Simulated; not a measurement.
Values are calculated unless marked as measured or tabulated.
Es53+, configuration [Kr] 4d10.

Code: a radial shooting solver on a logarithmic mesh with Libxc functionals. Model: scalar-relativistic Kohn-Sham, SCAN, spin-polarised, spherical densities, finite nucleus; meta-GGA in the generalised Kohn-Sham scheme; Fermi nuclear charge, rms radius 5.85 fm (estimated from 0.836 A^(1/3) + 0.57 fm).

Energy parts (eV):
part                       energy
total                  -865602.98
kinetic                1063169.01
electron-nucleus      -2095973.42
Hartree                 178873.73
exchange-correlation    -11672.29

Orbitals (lengths in bohr, moments of r in powers of bohr; <r^-3> diverges for s and p1/2):
| orbital | occ. | eigenvalue (eV) | <r^4> | <r^-3> | <r^2> |
|---|---|---|---|---|---|
| 1s | 2 | -141809.9 | 1.313e-07 | - | 0.0002113 |
| 2s | 2 | -29493.72 | 0.00001727 | - | 0.003123 |
| 2p | 6 | -24328.72 | 0.00001707 | 65380 | 0.002916 |
| 3s | 2 | -9585.689 | 0.0005862 | - | 0.01974 |
| 3p | 6 | -8161.727 | 0.0007322 | 16680 | 0.02171 |
| 3d | 10 | -7078.836 | 0.0005631 | 1717 | 0.01813 |
| 4s | 2 | -4233.490 | 0.009189 | - | 0.08115 |
| 4p | 6 | -3727.355 | 0.01207 | 5401 | 0.09248 |
| 4d | 10 | -3297.021 | 0.01281 | 547.8 | 0.09363 |

The highest occupied level is 4d at -3297.0 eV. For comparison, the ionisation energy in NIST's Atomic Spectra Database is 3294 eV (theoretical). In exact Kohn-Sham theory the highest level is minus the ionisation energy, but local and semilocal functionals leave it too shallow, through self-interaction and a potential that decays too fast; potentials with the right tail come closer. The density falls to 0.001 e/bohr^3 at r = 0.82 bohr. Summed over all electrons, <r^2> = 2.029 bohr^2, which gives a Langevin (diamagnetic) susceptibility term of -1.61 x 10^-6 cm^3/mol.

Beside tabulated values, note that scalar-relativistic runs lack spin-orbit coupling.

Run time: the calculation behind this needed 0.23 s of wall time on one thread (processor not recorded).
